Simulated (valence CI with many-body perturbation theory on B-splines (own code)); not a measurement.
## E1 transitions of Rf⁹⁸⁺

Level of theory: relativistic CI+MBPT: four valence electrons over a frozen Dirac-Fock core [He], a basis of 11 s, 11 p, 10 d, 8 f, 5 g, 2 h functions for each j, with the one-electron correlation potential Σ1, the two-electron term Σ2, the three-electron term Σ3, Breit, model QED; selected CI, second order for the rest, scaled by the run's own slope (own B-spline code, finite nucleus).

No measured spectrum was set against this ion. As an estimate, large intervals hold to a few tenths of a per cent, small ones and those within an open d or f shell to about a per cent. Among the levels kept, up to 1200 cm⁻¹ of a level comes from second order outside the variational space, and about a tenth of that is noise between levels of different J, which matters for small intervals.

Lines 51 to 100 of 600 in falling wavelength, among levels below 294650 × 10³ cm⁻¹, chosen from the strongest by gf and those to the six lowest levels. Wavelengths and rates use the calculated energies. Electric multipoles are in the length gauge with retardation, E1 and E2 with the static RPA response of the core. Weak lines are less certain than strong ones. Lines between different terms over intervals too small for the method are left out, as are lines whose strength nearly cancels. The highest levels of a list are the least certain.

Levels are named by their leading jj configuration (3d3/2^4 stands for four electrons in 3d with j = 3/2), which in mixed levels can hold well under half, so a name can repeat and another be missing. Letters in brackets count levels of one name in rising energy.

```
λ vac (Å)                           Upper                           Lower   A (s⁻¹)  log gf  Branch %
    20.55  (2s 2p1/2 2p3/2 3d5/2) J=4 [c]  (2s 2p1/2 2p3/2 3p3/2) J=3 [c]  8.71e+11   -0.30       0.0
    20.44  (2s 2p1/2 2p3/2 3d5/2) J=2 [d]  (2s 2p1/2 2p3/2 3p3/2) J=2 [d]  1.49e+11   -1.33       0.0
    20.42          (2s^2 2p3/2 3d5/2) J=4          (2s^2 2p3/2 3p3/2) J=3  9.35e+11   -0.28       9.1
    20.32       (2p1/2^2 2p3/2 3p3/2) J=3  (2s 2p1/2 2p3/2 3p3/2) J=3 [b]  1.25e+11   -1.27       0.0
    20.15  (2s 2p1/2 2p3/2 3d5/2) J=2 [a]  (2s 2p1/2 2p3/2 3p3/2) J=1 [a]  5.74e+11   -0.76       0.0
    20.11      (2s 2p1/2 2p3/2^2) J=2 [b]              (2s^2 2p3/2^2) J=2  4.32e+10   -1.88       0.0
    20.11      (2s 2p1/2 2p3/2^2) J=1 [a]              (2s^2 2p3/2^2) J=2  6.00e+10   -1.96       0.0
    20.10  (2s 2p1/2 2p3/2 3d5/2) J=2 [b]  (2s 2p1/2 2p3/2 3p3/2) J=2 [b]  3.00e+11   -1.04       0.0
    20.08       (2p1/2^2 2p3/2 3d5/2) J=4  (2s 2p1/2 2p3/2 3d5/2) J=3 [b]  9.90e+10   -1.27       0.0
    20.06       (2p1/2^2 2p3/2 3d5/2) J=2       (2p1/2^2 2p3/2 3p3/2) J=1  3.44e+11   -0.98       0.0
    19.82          (2s^2 2p3/2 3d5/2) J=2          (2s^2 2p3/2 3p3/2) J=1  6.40e+11   -0.72       0.0
    19.77       (2p1/2^2 2p3/2 3p3/2) J=3  (2s 2p1/2 2p3/2 3p3/2) J=2 [b]  1.43e+11   -1.23       0.0
    19.73  (2s 2p1/2 2p3/2 3d5/2) J=3 [b]  (2s 2p1/2 2p3/2 3p3/2) J=2 [a]  1.32e+11   -1.27       0.0
    19.71  (2s 2p1/2 2p3/2 3d5/2) J=1 [b]  (2s 2p1/2 2p3/2 3p3/2) J=1 [b]  6.75e+11   -0.93       0.0
    19.64       (2p1/2^2 2p3/2 3d5/2) J=1  (2s 2p1/2 2p3/2 3d5/2) J=1 [b]  3.60e+11   -1.20       0.0
    19.60       (2p1/2^2 2p3/2 3d5/2) J=3       (2p1/2^2 2p3/2 3p3/2) J=3  2.35e+11   -1.02       0.0
    19.48  (2s 2p1/2 2p3/2 3d5/2) J=3 [a]  (2s 2p1/2 2p3/2 3p3/2) J=3 [a]  1.70e+11   -1.17       0.0
    19.43  (2s 2p1/2 2p3/2 3d5/2) J=4 [b]      (2s 2p1/2 2p3/2 3p3/2) J=4  2.48e+11   -0.90       0.0
    19.28  (2s 2p1/2 2p3/2 3d5/2) J=2 [b]  (2s 2p1/2 2p3/2 3p3/2) J=2 [a]  2.04e+11   -1.24       0.0
    19.26  (2s 2p1/2 2p3/2 3d5/2) J=1 [a]  (2s 2p1/2 2p3/2 3p3/2) J=1 [a]  3.50e+11   -1.23       0.0
    19.14          (2s^2 2p3/2 3d5/2) J=3          (2s^2 2p3/2 3p3/2) J=3  2.20e+11   -1.07       0.0
    19.10       (2p1/2^2 2p3/2 3d3/2) J=3      (2s 2p1/2 2p3/2 3d3/2) J=4  1.44e+11   -1.26       0.0
    19.01       (2p1/2^2 2p3/2 3d5/2) J=4      (2s 2p1/2 2p3/2 3d5/2) J=5  1.44e+11   -1.15       0.0
    18.98  (2s 2p1/2 2p3/2 3d5/2) J=1 [b]  (2s 2p1/2 2p3/2 3p3/2) J=2 [b]  3.19e+11   -1.29       0.0
    18.85       (2p1/2^2 2p3/2 3p3/2) J=3      (2s 2p1/2 2p3/2 3p3/2) J=4  1.78e+11   -1.18       0.0
    18.69       (2p1/2^2 2p3/2 3p1/2) J=2      (2s 2p1/2 2p3/2 3p1/2) J=3  1.78e+11   -1.33       0.0
    18.53          (2s 2p1/2^2 2p3/2) J=1          (2s^2 2p1/2 2p3/2) J=2  1.21e+11   -1.73       0.0
    18.47          (2s^2 2p3/2 3d5/2) J=1          (2s^2 2p3/2 3p3/2) J=1  5.78e+11   -1.05       0.0
    18.19          (2s 2p1/2^2 2p3/2) J=1          (2s^2 2p1/2 2p3/2) J=1  2.54e+10   -2.42       0.0
    13.09          (2s^2 2p1/2 4d3/2) J=1          (2s^2 2p1/2 4p1/2) J=0  7.70e+12   -0.23       0.2
    12.90          (2s 2p1/2^2 4d3/2) J=1          (2s 2p1/2^2 4p1/2) J=1  4.07e+12   -0.52       0.5
    12.88          (2s 2p1/2^2 4d3/2) J=2          (2s 2p1/2^2 4p1/2) J=1  1.20e+13    0.17       1.3
    12.87          (2s 2p1/2^2 4d3/2) J=1          (2s 2p1/2^2 4p1/2) J=0  8.10e+12   -0.22       0.9
    12.85          (2s^2 2p1/2 4d3/2) J=2          (2s^2 2p1/2 4p1/2) J=1  1.21e+13    0.18       1.4
    12.78          (2s 2p1/2^2 4p3/2) J=1             (2s 2p1/2^2 4s) J=0  9.43e+12   -0.16       0.9
    12.70          (2s^2 2p1/2 4d3/2) J=1          (2s^2 2p1/2 4p1/2) J=1  4.28e+12   -0.51       0.1
    12.65          (2s 2p1/2^2 4p3/2) J=2             (2s 2p1/2^2 4s) J=1  1.01e+13    0.08       5.1
    12.63          (2s^2 2p1/2 4p3/2) J=1             (2s^2 2p1/2 4s) J=1  4.53e+12   -0.49       2.3
    12.63          (2s^2 2p1/2 4p3/2) J=1             (2s^2 2p1/2 4s) J=0  8.76e+12   -0.20       4.5
    12.61          (2s^2 2p1/2 4p3/2) J=2             (2s^2 2p1/2 4s) J=1  1.35e+13    0.21       6.8
    12.60          (2s 2p1/2^2 4p3/2) J=1             (2s 2p1/2^2 4s) J=1  3.49e+12   -0.60       0.3
    12.37          (2s 2p1/2^2 4p3/2) J=2       (2p1/2^2 2p3/2 3p1/2) J=1  4.51e+12   -0.29       2.3
    12.32          (2s 2p1/2^2 4p3/2) J=1       (2p1/2^2 2p3/2 3p1/2) J=1  1.51e+12   -0.99       0.1
    12.09          (2s^2 2p1/2 4p3/2) J=1      (2s 2p1/2 2p3/2 3p1/2) J=0  1.12e+12   -1.13       0.6
    12.08          (2s^2 2p1/2 4p3/2) J=2  (2s 2p1/2 2p3/2 3p1/2) J=1 [b]  1.06e+12   -0.94       0.5
    5.496  (2s 2p1/2 2p3/2 3p3/2) J=3 [b]     (2s 2p1/2 2p3/2 3s) J=2 [c]  4.04e+12   -0.89       0.5
    5.486  (2s 2p1/2 2p3/2 3d3/2) J=1 [c]  (2s 2p1/2 2p3/2 3p1/2) J=1 [c]  4.68e+12   -1.20       0.1
    5.478  (2s 2p1/2 2p3/2 3p3/2) J=1 [b]     (2s 2p1/2 2p3/2 3s) J=2 [c]  5.38e+12   -1.14       0.3
    5.454  (2s 2p1/2 2p3/2 3d3/2) J=3 [b]  (2s 2p1/2 2p3/2 3p1/2) J=2 [b]  1.91e+13   -0.22       0.2
    5.447          (2s^2 2p1/2 3d3/2) J=1          (2s^2 2p1/2 3p1/2) J=0  2.42e+13   -0.49       0.2
```

How does gf follow from A for the line at 20.08 Å?

gf = 1.4992 × (2J+1)_upper × A / σ², with σ = 4980267 cm⁻¹ and 2J+1 = 9: gf = 0.0538.

Cost: the run behind this took 1.7 min on one thread of AMD EPYC 7R43 (Zen 3). The host was shared with other jobs.
